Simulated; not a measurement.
Family: Si29H36 with surface Si-H replaced by Si-Cl. Isolated molecules, 0 K electronic values unless said otherwise. Each species was relaxed from one start; no search for lower structures was made at this level.

The HOMO–LUMO gap from two functionals at the same geometries (PBE-D3(BJ)/def2-SVP), both: PBE-D3(BJ)/def2-SVP and PBE0-D3(BJ)/def2-SVP.

```tsv
species	PBE-D3(BJ)/def2-SVP (eV)
0 of 12 monohydride sites (Si29H36 nanodot)	3.78
1 of 12 monohydride sites (Si29H35(Cl)1 nanodot, groups spread as far apart as possible)	3.66
6 of 12 monohydride sites (Si29H30(Cl)6 nanodot, groups spread as far apart as possible)	3.34
9 of 12 monohydride sites (Si29H27(Cl)9 nanodot, groups spread as far apart as possible)	3.00
```

Problem. What does PBE0-D3(BJ)/def2-SVP give for each?

Solution. 
- 0 of 12 monohydride sites (Si29H36 nanodot): 5.35
- 1 of 12 monohydride sites (Si29H35(Cl)1 nanodot, groups spread as far apart as possible): 5.26
- 6 of 12 monohydride sites (Si29H30(Cl)6 nanodot, groups spread as far apart as possible): 4.97
- 9 of 12 monohydride sites (Si29H27(Cl)9 nanodot, groups spread as far apart as possible): 4.64
Over these rows, drawn at random from the members with no instability flagged (it was tested for open shells, ions and some series alone), PBE minus PBE0-D3(BJ): mean -1.61 eV, from -1.64 eV to -1.57 eV.
